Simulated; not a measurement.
The gradient vanishes at this geometry of Cl4HSi2 (charge +1), reached from a start meant as [Cl4HSi2]+ (point group C1).

```xyz
7

Cl     2.4696    -1.2673     0.0806
Si     1.0722     0.0342    -0.5130
Si    -0.8578     0.2984     0.6885
Cl    -1.3196    -0.9213     2.2004
Cl    -0.7487    -0.9857    -1.2819
Cl    -2.1070     1.8239     0.3643
H      1.4914     1.0180    -1.5390
```
Charge +1, spin multiplicity 1.

Is this stationary point a minimum or a saddle point for PBE/def2-TZVP, restricted? Give the evidence from the Hessian.

Minimum. Modes (cm⁻¹): 57, 86, 95, 141, 155, 175, 201, 362, 420, 577, 599, 654, 671, 743, 2231.
